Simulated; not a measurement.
Computed order of ionisation of seaborgium. At each step one electron was removed from each of the four highest sub-shells of the ion before, moves of one valence electron (up to charge 6) and the configuration listed by NIST were tried, and the lowest configuration was kept. All-electron calculation, Dirac Kohn-Sham, relativistic LDA (MacDonald-Vosko exchange, VWN5 correlation), spin-unpolarised, spherical densities, finite nucleus; Fermi nuclear charge, rms radius of each element as measured or else 0.836 A^(1/3) + 0.57 fm. Program: a radial shooting solver on a logarithmic mesh with Libxc functionals. Sub-shells are occupied by j as written (lower j first in brackets).

species                  lowest configuration found                                     NIST configuration  margin to the next tried (eV)  IE (eV)  NIST IE (eV)       kind
Sg                 [Rn] 5f14 6d(3/2: 4, 5/2: 0) 7s2                                                   same                          2.550    8.360           7.8  semi-emp.
Sg+                [Rn] 5f14 6d(3/2: 3, 5/2: 0) 7s2                                                   same                          1.635   17.551          17.1  semi-emp.
Sg2+               [Rn] 5f14 6d(3/2: 2, 5/2: 0) 7s2  [Rn] 5f14 6d(3/2: 3, 5/2: 0) 7s1 lies 0.339 eV higher                          0.339   26.060          25.8  semi-emp.
Sg3+                   [Rn] 5f14 6d(3/2: 3, 5/2: 0)                                                   same                          0.655   35.756          35.5  semi-emp.
Sg4+                   [Rn] 5f14 6d(3/2: 2, 5/2: 0)                                                   same                          2.373   47.473          47.2  semi-emp.
Sg5+                   [Rn] 5f14 6d(3/2: 1, 5/2: 0)                                                   same                          4.268   59.879          59.3  semi-emp.
Sg6+                                      [Rn] 5f14                                                   same                         32.711   107.86           109     theory
Sg7+                        [Rn] 5f(5/2: 6, 7/2: 7)                                                   same                          1.784   127.62           122     theory
Sg8+     [Hg] 5f(5/2: 6, 7/2: 7) 6p(1/2: 2, 3/2: 3)           [Rn] 5f(5/2: 6, 7/2: 6) lies 2.403 eV higher                          2.403   144.29           152     theory
Sg9+     [Hg] 5f(5/2: 6, 7/2: 7) 6p(1/2: 2, 3/2: 2)                                 differs (not computed)                          4.360   161.30           170     theory
Sg10+    [Hg] 5f(5/2: 6, 7/2: 7) 6p(1/2: 2, 3/2: 1)                                 differs (not computed)                          6.441   178.63           200     theory
Sg11+    [Hg] 5f(5/2: 6, 7/2: 7) 6p(1/2: 2, 3/2: 0)                                 differs (not computed)                          8.656   207.26           224     theory
Sg12+    [Hg] 5f(5/2: 6, 7/2: 6) 6p(1/2: 2, 3/2: 0)                                 differs (not computed)                          4.276   232.63           251     theory
Sg13+    [Hg] 5f(5/2: 6, 7/2: 5) 6p(1/2: 2, 3/2: 0)                                 differs (not computed)                          4.432   258.75           285     theory

Reference values: NIST Atomic Spectra Database (exp. = measured, semi-emp. = semi-empirical, theory = theoretical value adopted there). Spin polarisation and multiplet splitting are left out, so open shells lie too high by an amount that depends on their filling.

Beside tabulated values, note that spin-unpolarised runs miss the spin-polarisation part of the exchange energy of open shells.

Timing: 15 timed runs behind this took 0.24 to 5.5 s of wall time each (median 0.25 s), on one thread (processor not recorded).
